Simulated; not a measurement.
A nudged elastic band was laid between two geometries of ClH + F2GeH2 (7 atoms, charge 0, multiplicity 1).

The calculation used RKS PBE-D4/def2-mTZVP.

```json
{"movable images": "9", "climbing image": "yes", "spring": "5.0 eV/Å²", "optimiser": "quadratic models (default)", "start path": "through a guess of the saddle point", "force threshold": "0.03 eV/Å", "iteration limit": "60", "end points": "relaxed"}
```

Initial state:

```xyz
7
Properties=species:S:1:pos:R:3
Ge 0.326 -0.186 0.005
H 0.878 -0.478 1.411
F 1.657 0.329 -1.009
F -0.697 1.258 0.130
H -0.479 -1.243 -0.769
Cl -2.732 -0.298 1.949
H -2.261 0.735 1.286
```

Final state:

```xyz
7
Properties=species:S:1:pos:R:3
Ge -0.679 0.403 -0.448
H 0.501 -1.163 2.422
F 0.848 0.994 0.147
F -0.903 1.170 -1.997
H -0.640 -1.122 -0.609
Cl -2.222 1.104 0.860
H -0.214 -1.268 2.628
```

Question: Which bonds break or form, and what moves?

Answer: Bonds broken: Ge1–H2, Cl6–H7. Bonds formed: Ge1–Cl6, H2–H7. ClH + F2GeH2 becomes ClF2GeH + H2.

Question: Give the energies along the band, and the barrier.

Answer: It converged. The highest image is number 5 of 0 to 10, 1.54 eV above the first end and 2.05 eV above the last; the last end lies 0.51 eV below the first. Neighbouring images differ by up to 1.3 eV, so the band resolves the path poorly. A vibrational analysis at the climbing image gives one clearly imaginary mode, 912i cm⁻¹: a first-order saddle point. The orbitals stay closed-shell, which can raise the energy where a bond breaks towards radicals; this wasn't checked here.

```tsv
image	path coordinate (Å)	energy (eV)	Ge1–H2 (Å)	Cl6–H7 (Å)	Ge1–Cl6 (Å)
0	0.00	0.00	1.54	1.31	3.62
1	0.76	0.05	1.54	1.31	3.49
2	1.51	0.11	1.54	1.31	3.48
3	2.27	0.19	1.54	1.31	3.41
4	3.02	0.51	1.57	1.33	3.01
5	3.78	1.54	1.79	1.70	2.52
6	4.76	0.29	2.49	2.27	2.21
7	5.75	-0.37	3.22	2.70	2.15
8	6.74	-0.49	3.79	3.42	2.14
9	7.73	-0.50	3.60	3.83	2.14
10	8.72	-0.51	3.48	3.58	2.14
```

Question: What is the geometry of the highest image?

Answer: 
```xyz
7
Properties=species:S:1:pos:R:3
Ge -0.319 0.017 -0.070
H 0.198 -0.119 1.638
F 1.419 0.184 -0.347
F -0.822 1.586 -0.618
H -0.688 -1.269 -0.817
Cl -2.368 -0.134 1.385
H -0.729 -0.147 1.832
```

The run took 3.6 min on 2 threads of Intel(R) Xeon(R) 6975P-C (Granite Rapids) (shared host), peak memory 0.16 GiB.
